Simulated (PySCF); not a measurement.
PySCF job for C₃H₄BrF, SMILES [C@@H]1([C@H](Br)C1)F, HF/def2-TZVP. Coordinates come from a PBE0-D3(BJ)/def2-SVP optimisation.

```python
import numpy as np
from pyscf import gto, scf, dft, lo
from pyscf.data import radii
from pyscf.prop.polarizability import rks as pol

mol = gto.M(
    atom='''
    F    -1.51618402    2.20406512    0.67987656
    C    -1.14679735    1.13477403   -0.06052531
    C    -1.75867524   -0.19013372    0.24707618
    C    -0.32506095    0.08963159    0.60099126
    Br    1.09951384   -0.75944877   -0.33981324
    H    -0.93319607    1.39570480   -1.10226889
    H    -2.46022845   -0.24089792    1.08442142
    H    -1.97496441   -0.86063666   -0.58841332
    H    -0.08573820    0.24431912    1.65558232
    ''',
    basis='def2-TZVP',
    charge=0,
    spin=0,
    max_memory=1600,
    verbose=4,
)
mf = scf.RHF(mol).density_fit(auxbasis='def2-universal-jkfit')
mf.conv_tol = 1e-10
mf.max_cycle = 100
mf.kernel()
mf.analyze()

# [left out here: the lines that compute and print the populations, bond orders and multipoles]
```

Output:

```
[...]
MO #116 energy= 2.46553606266485   occ= 0
MO #117 energy= 2.47008623745477   occ= 0
MO #118 energy= 2.53277078252908   occ= 0
MO #119 energy= 2.6271445921386    occ= 0
MO #120 energy= 2.64736940149082   occ= 0
MO #121 energy= 2.68855032176469   occ= 0
MO #122 energy= 2.7070673142234    occ= 0
MO #123 energy= 2.72303255645967   occ= 0
MO #124 energy= 2.77284389839158   occ= 0
MO #125 energy= 2.78767538491931   occ= 0
MO #126 energy= 2.82754019530995   occ= 0
MO #127 energy= 2.86001383551819   occ= 0
MO #128 energy= 2.88762460889335   occ= 0
MO #129 energy= 2.90831062023387   occ= 0
MO #130 energy= 2.93250642220286   occ= 0
MO #131 energy= 2.9508205024402    occ= 0
MO #132 energy= 3.00379332582157   occ= 0
MO #133 energy= 3.04146546774664   occ= 0
MO #134 energy= 3.08494035422857   occ= 0
MO #135 energy= 3.24980201692504   occ= 0
MO #136 energy= 3.27198411730932   occ= 0
MO #137 energy= 3.27687602668566   occ= 0
MO #138 energy= 3.28858966664007   occ= 0
MO #139 energy= 3.32951057027019   occ= 0
MO #140 energy= 3.36285954149328   occ= 0
MO #141 energy= 3.36911001740069   occ= 0
MO #142 energy= 3.43639768595244   occ= 0
MO #143 energy= 3.45040905052619   occ= 0
MO #144 energy= 3.51483187962845   occ= 0
MO #145 energy= 3.5652721819164    occ= 0
MO #146 energy= 3.58345739711259   occ= 0
MO #147 energy= 3.64164247150085   occ= 0
MO #148 energy= 3.66241473636576   occ= 0
MO #149 energy= 3.7476650834544    occ= 0
MO #150 energy= 3.85511298825642   occ= 0
MO #151 energy= 3.86318981007162   occ= 0
MO #152 energy= 3.90613819670473   occ= 0
MO #153 energy= 3.911369722756     occ= 0
MO #154 energy= 3.97309292811295   occ= 0
MO #155 energy= 4.07236285784587   occ= 0
MO #156 energy= 4.15327247938905   occ= 0
MO #157 energy= 4.18417011727242   occ= 0
MO #158 energy= 4.27031790422718   occ= 0
MO #159 energy= 4.27623904039071   occ= 0
MO #160 energy= 4.35074745562161   occ= 0
MO #161 energy= 4.36962315905437   occ= 0
MO #162 energy= 4.42661939545953   occ= 0
MO #163 energy= 4.44692465327195   occ= 0
MO #164 energy= 4.45780202288022   occ= 0
MO #165 energy= 4.49729979016979   occ= 0
MO #166 energy= 4.51874141017682   occ= 0
MO #167 energy= 4.524195488835     occ= 0
MO #168 energy= 4.55461482731975   occ= 0
MO #169 energy= 4.61923677492324   occ= 0
MO #170 energy= 4.68854436703379   occ= 0
MO #171 energy= 4.71185399746069   occ= 0
MO #172 energy= 4.75993302792156   occ= 0
MO #173 energy= 4.82290832160711   occ= 0
MO #174 energy= 4.88688584007949   occ= 0
MO #175 energy= 5.01186752665618   occ= 0
MO #176 energy= 5.11574573510407   occ= 0
MO #177 energy= 5.18015218520482   occ= 0
MO #178 energy= 5.294205031872     occ= 0
MO #179 energy= 5.76607996870598   occ= 0
MO #180 energy= 7.40431461290699   occ= 0
MO #181 energy= 7.40766669192415   occ= 0
MO #182 energy= 7.51316996991201   occ= 0
MO #183 energy= 7.51560758860521   occ= 0
MO #184 energy= 7.81358871297401   occ= 0
MO #185 energy= 7.8606397657577    occ= 0
MO #186 energy= 7.89970844772778   occ= 0
MO #187 energy= 8.27357396454844   occ= 0
MO #188 energy= 8.99442355022074   occ= 0
MO #189 energy= 9.00425018260516   occ= 0
MO #190 energy= 9.41030734485824   occ= 0
MO #191 energy= 9.47360532494922   occ= 0
MO #192 energy= 9.60989897134054   occ= 0
MO #193 energy= 23.3956079462877   occ= 0
MO #194 energy= 23.449264648679    occ= 0
MO #195 energy= 23.6237968880951   occ= 0
MO #196 energy= 59.058678084377    occ= 0
 ** Mulliken pop on meta-lowdin orthogonal AOs  **
 ** Mulliken pop  **
pop of  0 F 1s            1.99999
pop of  0 F 2s            1.83206
pop of  0 F 3s            0.00360
pop of  0 F 4s            0.00078
pop of  0 F 5s            0.00002
pop of  0 F 2px           1.93383
pop of  0 F 2py           1.70896
pop of  0 F 2pz           1.84300
pop of  0 F 3px           0.00303
pop of  0 F 3py           0.00204
pop of  0 F 3pz           0.00329
pop of  0 F 4px           0.00098
pop of  0 F 4py           0.00100
pop of  0 F 4pz           0.00098
pop of  0 F 3dxy          0.00135
pop of  0 F 3dyz          0.00297
pop of  0 F 3dz^2         0.00073
pop of  0 F 3dxz          0.00065
pop of  0 F 3dx2-y2       0.00173
pop of  0 F 4dxy          0.00011
pop of  0 F 4dyz          0.00027
pop of  0 F 4dz^2         0.00009
pop of  0 F 4dxz          0.00007
pop of  0 F 4dx2-y2       0.00018
pop of  0 F 4f-3          0.00004
pop of  0 F 4f-2          0.00007
pop of  0 F 4f-1          0.00005
pop of  0 F 4f+0          0.00004
pop of  0 F 4f+1          0.00001
pop of  0 F 4f+2          0.00009
pop of  0 F 4f+3          0.00005
pop of  1 C 1s            1.99999
pop of  1 C 2s            0.92449
pop of  1 C 3s            0.00508
pop of  1 C 4s            0.00084
pop of  1 C 5s            0.00017
pop of  1 C 2px           1.06382
pop of  1 C 2py           0.74527
pop of  1 C 2pz           0.96918
pop of  1 C 3px           0.00338
pop of  1 C 3py           0.00815
pop of  1 C 3pz           0.00567
pop of  1 C 4px           0.00028
pop of  1 C 4py           0.00031
pop of  1 C 4pz           0.00088
pop of  1 C 3dxy          0.00451
pop of  1 C 3dyz          0.00415
pop of  1 C 3dz^2         0.00451
pop of  1 C 3dxz          0.00201
pop of  1 C 3dx2-y2       0.00286
pop of  1 C 4dxy          0.00032
pop of  1 C 4dyz          0.00063
pop of  1 C 4dz^2         0.00037
pop of  1 C 4dxz          0.00022
pop of  1 C 4dx2-y2       0.00025
pop of  1 C 4f-3          0.00047
pop of  1 C 4f-2          0.00031
pop of  1 C 4f-1          0.00063
pop of  1 C 4f+0          0.00089
pop of  1 C 4f+1          0.00021
pop of  1 C 4f+2          0.00050
pop of  1 C 4f+3          0.00035
pop of  2 C 1s            1.99999
pop of  2 C 2s            0.99703
pop of  2 C 3s            0.00273
pop of  2 C 4s            0.00158
pop of  2 C 5s            0.00012
pop of  2 C 2px           0.99868
pop of  2 C 2py           1.06183
pop of  2 C 2pz           1.12584
pop of  2 C 3px           0.00380
pop of  2 C 3py           0.00357
pop of  2 C 3pz           0.00301
pop of  2 C 4px           0.00031
pop of  2 C 4py           0.00047
pop of  2 C 4pz           0.00084
pop of  2 C 3dxy          0.00244
pop of  2 C 3dyz          0.00189
pop of  2 C 3dz^2         0.00312
pop of  2 C 3dxz          0.00155
pop of  2 C 3dx2-y2       0.00262
pop of  2 C 4dxy          0.00014
pop of  2 C 4dyz          0.00038
pop of  2 C 4dz^2         0.00026
pop of  2 C 4dxz          0.00045
pop of  2 C 4dx2-y2       0.00046
pop of  2 C 4f-3          0.00030
pop of  2 C 4f-2          0.00020
pop of  2 C 4f-1          0.00048
pop of  2 C 4f+0          0.00005
pop of  2 C 4f+1          0.00070
pop of  2 C 4f+2          0.00086
pop of  2 C 4f+3          0.00017
pop of  3 C 1s            1.99999
pop of  3 C 2s            1.01007
pop of  3 C 3s            0.00300
pop of  3 C 4s            0.00243
pop of  3 C 5s            0.00016
pop of  3 C 2px           0.90824
pop of  3 C 2py           1.10080
pop of  3 C 2pz           1.06050
pop of  3 C 3px           0.00315
pop of  3 C 3py           0.00229
pop of  3 C 3pz           0.00299
pop of  3 C 4px           0.00141
pop of  3 C 4py           0.00091
pop of  3 C 4pz           0.00146
pop of  3 C 3dxy          0.00293
pop of  3 C 3dyz          0.00273
pop of  3 C 3dz^2         0.00262
pop of  3 C 3dxz          0.00359
pop of  3 C 3dx2-y2       0.00255
pop of  3 C 4dxy          0.00040
pop of  3 C 4dyz          0.00016
pop of  3 C 4dz^2         0.00049
pop of  3 C 4dxz          0.00024
pop of  3 C 4dx2-y2       0.00032
pop of  3 C 4f-3          0.00062
pop of  3 C 4f-2          0.00056
pop of  3 C 4f-1          0.00011
pop of  3 C 4f+0          0.00108
pop of  3 C 4f+1          0.00040
pop of  3 C 4f+2          0.00026
pop of  3 C 4f+3          0.00025
pop of  4 Br 1s           1.99997
pop of  4 Br 2s           1.99949
pop of  4 Br 3s           1.99775
pop of  4 Br 4s           1.90656
pop of  4 Br 5s           0.00278
pop of  4 Br 6s           0.00188
pop of  4 Br 2px          1.99999
pop of  4 Br 2py          1.99999
pop of  4 Br 2pz          1.99999
pop of  4 Br 3px          1.99987
pop of  4 Br 3py          1.99991
pop of  4 Br 3pz          1.99990
pop of  4 Br 4px          1.53845
pop of  4 Br 4py          1.82205
pop of  4 Br 4pz          1.78621
pop of  4 Br 5px          0.00286
pop of  4 Br 5py          0.00242
pop of  4 Br 5pz          0.00293
pop of  4 Br 6px          0.00019
pop of  4 Br 6py          0.00026
pop of  4 Br 6pz          0.00021
pop of  4 Br 3dxy         1.99996
pop of  4 Br 3dyz         1.99996
pop of  4 Br 3dz^2        1.99997
pop of  4 Br 3dxz         1.99996
pop of  4 Br 3dx2-y2      1.99996
pop of  4 Br 4dxy         0.00427
pop of  4 Br 4dyz         0.00157
pop of  4 Br 4dz^2        0.00077
pop of  4 Br 4dxz         0.00412
pop of  4 Br 4dx2-y2      0.00195
pop of  4 Br 5dxy         0.00017
pop of  4 Br 5dyz         0.00014
pop of  4 Br 5dz^2        0.00030
pop of  4 Br 5dxz         0.00025
pop of  4 Br 5dx2-y2      0.00018
pop of  4 Br 6dxy         0.00002
pop of  4 Br 6dyz         0.00001
pop of  4 Br 6dz^2        0.00001
pop of  4 Br 6dxz         0.00001
pop of  4 Br 6dx2-y2      0.00001
pop of  4 Br 4f-3         0.00031
pop of  4 Br 4f-2         0.00036
pop of  4 Br 4f-1         0.00006
pop of  4 Br 4f+0         0.00015
pop of  4 Br 4f+1         0.00013
pop of  4 Br 4f+2         0.00018
pop of  4 Br 4f+3         0.00015
pop of  5 H 1s            0.87116
pop of  5 H 2s            0.00690
pop of  5 H 3s            0.00265
pop of  5 H 2px           0.00016
pop of  5 H 2py           0.00053
pop of  5 H 2pz           0.00142
pop of  6 H 1s            0.86498
pop of  6 H 2s            0.00579
pop of  6 H 3s            0.00217
pop of  6 H 2px           0.00068
pop of  6 H 2py           0.00011
pop of  6 H 2pz           0.00070
pop of  7 H 1s            0.86611
pop of  7 H 2s            0.00566
pop of  7 H 3s            0.00218
pop of  7 H 2px           0.00020
pop of  7 H 2py           0.00058
pop of  7 H 2pz           0.00071
pop of  8 H 1s            0.85274
pop of  8 H 2s            0.00641
pop of  8 H 3s            0.00258
pop of  8 H 2px           0.00035
pop of  8 H 2py           0.00011
pop of  8 H 2pz           0.00117
 [note: PySCF takes these on meta-Lowdin orbitals]
 ** Mulliken atomic charges  **
charge of    0F =     -0.34206
charge of    1C =      0.24930
charge of    2C =     -0.21586
charge of    3C =     -0.11674
charge of    4Br =     -0.07857
charge of    5H =      0.11717
charge of    6H =      0.12557
charge of    7H =      0.12456
charge of    8H =      0.13663
Dipole moment(X, Y, Z, Debye): -1.12892, -0.68791, -0.05813
Mulliken charges [-0.2849  0.1454 -0.2506 -0.0266 -0.1275  0.1184  0.1354  0.1352  0.1551] spin [0. 0. 0. 0. 0. 0. 0. 0. 0.]
lowdin charges [ 0.0969 -0.2933 -0.1973 -0.4348  0.2816  0.1335  0.1384  0.1344  0.1407] spin [0. 0. 0. 0. 0. 0. 0. 0. 0.]
meta_lowdin charges [-0.3421  0.2493 -0.2159 -0.1167 -0.0786  0.1172  0.1256  0.1246  0.1366] spin [0. 0. 0. 0. 0. 0. 0. 0. 0.]
IAO charges [-0.3493  0.2286 -0.275  -0.1906 -0.0378  0.1468  0.1553  0.1543  0.1678] spin [0. 0. 0. 0. 0. 0. 0. 0. 0.]
bond order F1-C2: Mayer 0.926, Wiberg (Lowdin) 1.650
bond order C2-C3: Mayer 0.991, Wiberg (Lowdin) 1.257
bond order C2-C4: Mayer 0.998, Wiberg (Lowdin) 1.249
bond order C3-C4: Mayer 0.981, Wiberg (Lowdin) 1.260
bond order C2-Br5: Mayer 0.038, Wiberg (Lowdin) 0.126
bond order C3-Br5: Mayer 0.032, Wiberg (Lowdin) 0.123
bond order C4-Br5: Mayer 0.985, Wiberg (Lowdin) 1.547
bond order C2-H6: Mayer 0.983, Wiberg (Lowdin) 0.857
bond order C3-H7: Mayer 0.959, Wiberg (Lowdin) 0.865
bond order C3-H8: Mayer 0.953, Wiberg (Lowdin) 0.870
bond order C4-H9: Mayer 0.950, Wiberg (Lowdin) 0.849
dipole / D [-1.1289 -0.6879 -0.0581] traceless quadrupole (Buckingham) / D A [[ 1.2199  4.6117  1.0647]
 [ 4.6117 -5.703  -2.6808]
 [ 1.0647 -2.6808  4.4831]]
ESP charges [-0.2236  0.151  -0.3638 -0.1783 -0.1199  0.1375  0.1968  0.179   0.2213]
Isotropic polarizability 50.7613041093
Polarizability anisotropy 12.7685285278
 [note: polarizabilities in bohr^3. This anisotropy uses only the diagonal elements in the input frame; the off-diagonal ones (xy -7.13, xz -5.20, yz 2.84) are left out, so the rotationally invariant anisotropy is considerably larger]
```

The run converged.

Cost: around 22 core-seconds (rough).
